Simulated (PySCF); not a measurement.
A species of formula C8H16N2 has this rotational fingerprint, computed with PBE0/pcSseg-1 in PySCF (dipole) on a GFN2-xTB geometry, gas phase:

| Quantity | Value |
| --- | --- |
| Rotational constants | A = 2095, B = 757.2, C = 621.4 MHz |
| Dipole components | \|μa\| = 0.43 D, \|μb\| = 0.20 D, \|μc\| = 0.75 D |
| Inertial defect | -95.40 u·Å² |
| κ | -0.82 |

Task: Which candidate fits, each taken in the one conformer that was computed?
A. `[CH2:1]=[CH:2][CH2:3][N:4]([CH3:5])[N:6]1[CH2:7][CH2:8][CH2:9][CH2:10]1` with C1–C2–C3–N4 136°, C2–C3–N4–C5 -70°, C3–N4–N6–C7 162°, N4–N6–C7–C8 158°, N6–C7–C8–C9 -44°, C7–C8–C9–C10 34°, C8–C9–C10–N6 -13°
B. `[NH2:1][C@:2]12[CH2:3][CH2:4][C@:5]([NH2:6])([CH2:7][CH2:8]1)[CH2:9][CH2:10]2` with H–N1–C2–C3 -178° and -59°, C4–C5–N6–H -58° and 61°
C. `[CH2:1]=[CH:2][N:3]([CH2:4][CH2:5][CH3:6])[N:7]=[C:8]([CH3:9])[CH3:10]` with C1–C2–N3–C4 -139°, C2–N3–C4–C5 72°, N3–C4–C5–C6 179°, C2–N3–N7–C8 54°
D. `[CH2:1]=[CH:2]/[C:3](=[N:4]\[NH2:5])[C:6]([CH3:7])([CH3:8])[CH2:9][CH3:10]` with C1–C2–C3–N4 45°, C3–N4–N5–H 21° and 154°, C2–C3–C6–C7 -93°, C3–C6–C9–C10 -65°
E. `[CH3:1][C@@H:2]1[CH2:3][CH2:4][CH2:5][N:6]([CH:7]2[CH2:8][CH2:9]2)[NH:10]1` with C5–N6–C7–C8 -152°, C1–C2–C3–C4 -176°, C2–C3–C4–C5 52°, C3–C4–C5–N6 -56°, C4–C5–N6–C7 -168°
F. `[CH3:1][CH2:2][N:3]([CH3:4])[N:5]=[C:6]1[CH2:7][CH2:8][CH2:9][CH2:10]1` with C1–C2–N3–C4 -64°, C2–N3–N5–C6 -166°, N5–C6–C7–C8 172°, C6–C7–C8–C9 31°, C7–C8–C9–C10 -40°, C8–C9–C10–C6 34°

Result: C. It is C=CN(CCC)N=C(C)C, an asymmetric top, point group C1. The candidates at the same level (rigid rotor, commonest isotopes):

```tsv
SMILES	A (MHz)	B (MHz)	C (MHz)	μa (D)	μb (D)	μc (D)	Δ (u·Å²)	point group	rotor
N[C@]12CC[C@](N)(CC1)CC2	2431	1119	1116	0.01	1.04	0.04	-206.94	C2	–
CCN(C)N=C1CCCC1	3022	683.8	611.3	0.28	1.54	0.51	-79.52	C1	near-prolate asymmetric top
C=CN(CCC)N=C(C)C	2095	757.2	621.4	0.43	0.20	0.75	-95.40	C1	asymmetric top
C[C@@H]1CCCN(C2CC2)N1	2205	988.5	750.7	0.63	0.85	0.89	-67.28	C1	asymmetric top
C=C/C(=N\N)C(C)(C)CC	1632	1031	918.0	1.43	0.94	0.62	-249.53	C1	asymmetric top
C=CCN(C)N1CCCC1	3411	680.9	601.6	0.63	0.28	0.15	-50.36	C1	near-prolate asymmetric top
```

`C=CCN(C)N1CCCC1` has A 63 % too high; `N[C@]12CC[C@](N)(CC1)CC2` has C 80 % too high; `C=C/C(=N\N)C(C)(C)CC` has C 48 % too high; `CCN(C)N=C1CCCC1` has A 44 % too high; `C[C@@H]1CCCN(C2CC2)N1` has B 31 % too high. No structure here is proved a minimum.

Timing: 6 timed runs behind this (PBE0/pcSseg-1 NMR shielding; inputs of 26 atoms) took 37 s to 3.8 min of wall time each (median 84 s), on one thread of various AMD EPYC and Arm Neoverse processors (where recorded). Some hosts were shared with other jobs, which can slow a run.
